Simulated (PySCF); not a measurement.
**Bonding in (F2In-mu-Cl)2**

Compound: (F2In-mu-Cl)2.
Cartesian coordinates in Å at the PBE0-D3(BJ)/def2-SVP level; atoms count from 1:
```
atom  x, y, z in Å
In1   -0.8232   -0.4712    1.5077
F2    -1.5580   -2.2608    1.5554
F3    -0.8627    0.8879    2.8843
Cl4    1.5466   -0.5629    0.6701
In5    0.8581    0.4503   -1.5293
F6     0.8944   -0.9140   -2.9011
F7     1.5927    2.2399   -1.5790
Cl8   -1.5096    0.5450   -0.6919
```

Bond orders from the PBE0/pcSseg-1 (def2-TZVP on In) density (PySCF). Isolated species at its PBE0-D3(BJ)/def2-SVP geometry (one conformer only). Atoms past krypton carry effective core potentials; spin–orbit coupling is left out.

(1) Give the Mayer order of every bond, beside its length.

(2) Sum the orders of all bonds at each heavy atom with more than one neighbour.

## Answers

(1) 
```json
{"bond": "In1–F2", "length (Å)": "1.935", "Mayer order": "0.947"}
{"bond": "In1–F3", "length (Å)": "1.935", "Mayer order": "0.947"}
{"bond": "In1–Cl4", "length (Å)": "2.515", "Mayer order": "0.528"}
{"bond": "In1–Cl8", "length (Å)": "2.518", "Mayer order": "0.528"}
{"bond": "Cl4–In5", "length (Å)": "2.518", "Mayer order": "0.528"}
{"bond": "In5–F6", "length (Å)": "1.935", "Mayer order": "0.947"}
{"bond": "In5–F7", "length (Å)": "1.935", "Mayer order": "0.947"}
{"bond": "In5–Cl8", "length (Å)": "2.513", "Mayer order": "0.528"}
```

(2) In1 2.950, Cl4 1.056, In5 2.950, Cl8 1.056. Orders between atoms that aren't bonded are not in these sums.

The Mayer order sums products of elements of PS (density times overlap matrix) between the two atoms' basis functions, so it depends on the basis set.

The PBE0/pcSseg-1 In:def2-TZVP NMR shielding run behind this (8 atoms in its input) took 78 s of wall time on one thread of Arm Neoverse V1, with a peak memory of 1.2 GiB. The host was shared with other jobs, which can slow a run.
